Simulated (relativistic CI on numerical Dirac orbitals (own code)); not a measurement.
Electric-dipole transitions in Bk LI

Calculated at this level of theory: Dirac-Coulomb-Breit CI, KLI orbitals optimised for each configuration, QED by a radiative potential, unscaled Slater integrals (own radial code, finite nucleus).

Configurations in the expansion (outside the closed core [Ar] 3d10): 4s2 4p6 4d10 4f, 4s2 4p6 4d9 4f2, 4s2 4p5 4d10 4f2, 4s2 4p6 4d10 5s, 4s2 4p6 4d10 5p, 4s2 4p4 4d10 4f3, 4s 4p6 4d10 4f2, 4s2 4p6 4d9 4f 5s, 4s2 4p6 4d10 5d, 4s2 4p6 4d8 4f2 5s, 4s2 4p6 4d9 5s2, 4s2 4p6 4d10 5f, 4s2 4p6 4d9 4f 5p, 4p6 4d10 4f3, 4s2 4p6 4d9 5s 5p, 4s2 4p6 4d10 5g. Levels of other configurations are missing.

```
λ vac (Å)                         Lower                            Upper   A (s⁻¹)  E lower (Ry)  E upper (Ry)
   27.844   4s2 4p6 4d10 4f 2F°_5/2 [1]     4s2 4p6 4d9 4f2 2F_5/2 [105]  1.22e+13        0.0000       32.7273
   28.023   4s2 4p6 4d10 4f 2F°_7/2 [2]     4s2 4p6 4d9 4f2 2D_5/2 [109]  1.10e+13        1.5342       34.0522
   28.045   4s2 4p6 4d10 4f 2F°_5/2 [1]     4s2 4p6 4d9 4f2 2D_3/2 [102]  1.02e+13        0.0000       32.4925
   28.087   4s2 4p6 4d10 4f 2F°_7/2 [2]     4s2 4p6 4d9 4f2 2F_7/2 [108]  1.16e+13        1.5342       33.9788
   28.740   4s2 4p6 4d10 4f 2F°_7/2 [2]     4s2 4p6 4d9 4f2 2G_9/2 [106]  7.53e+12        1.5342       33.2420
   29.443   4s2 4p6 4d10 4f 2F°_5/2 [1]      4s2 4p6 4d9 4f2 2G_7/2 [86]  5.46e+12        0.0000       30.9504
   34.198   4s2 4p6 4d10 4f 2F°_5/2 [1]      4s2 4p6 4d9 4f2 2G_7/2 [51]  9.87e+11        0.0000       26.6464
   34.302  4s2 4p6 4d9 4f2 2L_17/2 [23]  4s2 4p5 4d10 4f2 2K°_15/2 [128]  1.99e+12       24.8696       51.4356
   34.337  4s2 4p6 4d9 4f2 4I_13/2 [25]  4s2 4p5 4d10 4f2 4H°_11/2 [129]  1.52e+12       24.9390       51.4782
   34.342   4s2 4p6 4d9 4f2 2K_13/2 [6]  4s2 4p5 4d10 4f2 2I°_11/2 [114]  2.06e+12       23.1546       49.6899
   34.343  4s2 4p6 4d9 4f2 4K_17/2 [41]  4s2 4p5 4d10 4f2 4I°_15/2 [142]  1.98e+12       25.9913       52.5258
   34.349    4s2 4p6 4d9 4f2 4G_7/2 [5]   4s2 4p5 4d10 4f2 4G°_7/2 [113]  8.49e+11       22.9849       49.5148
   34.373  4s2 4p6 4d9 4f2 4K_15/2 [16]  4s2 4p5 4d10 4f2 4I°_13/2 [122]  2.01e+12       24.4322       50.9433
   34.477   4s2 4p6 4d9 4f2 4I_11/2 [9]   4s2 4p5 4d10 4f2 4H°_9/2 [116]  1.50e+12       23.4511       49.8824
   34.484  4s2 4p6 4d9 4f2 4H_13/2 [20]  4s2 4p5 4d10 4f2 4G°_11/2 [125]  1.82e+12       24.7120       51.1378
   34.488    4s2 4p6 4d9 4f2 4F_3/2 [3]   4s2 4p5 4d10 4f2 4G°_5/2 [112]  9.76e+11       22.7087       49.1312
   34.596   4s2 4p6 4d9 4f2 2H_9/2 [13]   4s2 4p5 4d10 4f2 2G°_7/2 [119]  1.84e+12       23.9714       50.3116
   34.721   4s2 4p6 4d10 4f 2F°_7/2 [2]      4s2 4p6 4d9 4f2 4F_7/2 [62]  6.79e+11        1.5342       27.7798
   34.766    4s2 4p6 4d9 4f2 4H_9/2 [7]   4s2 4p5 4d10 4f2 4G°_7/2 [113]  1.10e+12       23.3032       49.5148
   34.858   4s2 4p6 4d10 4f 2F°_7/2 [2]      4s2 4p6 4d9 4f2 2H_9/2 [60]  4.59e+11        1.5342       27.6766
```

Terms are leading LS components. Brackets give the number of a level in order of energy, since labels repeat. The list gives strong lines, with weight on those to low levels, without lines whose two gauges differ by over a factor of 2.5, among the lowest 200 of 1911 levels, so that lines to higher ones, which can be the strongest, are missing. Levels whose partners in the same complex of configurations lie outside the list can be far off, and so can their lines. Rates are taken at the computed energies, electric ones in the length gauge.

At this charge energies of transitions that change n are usually good to better than 1 %, and those within a shell (Δn = 0) to a few per cent.

LS names give the leading component of a level, which can be under half, so a name can repeat, a term be missing and a line seem to break the LS rules.

Run time: the run behind this took 1.6 s of wall time on one thread (processor not recorded).
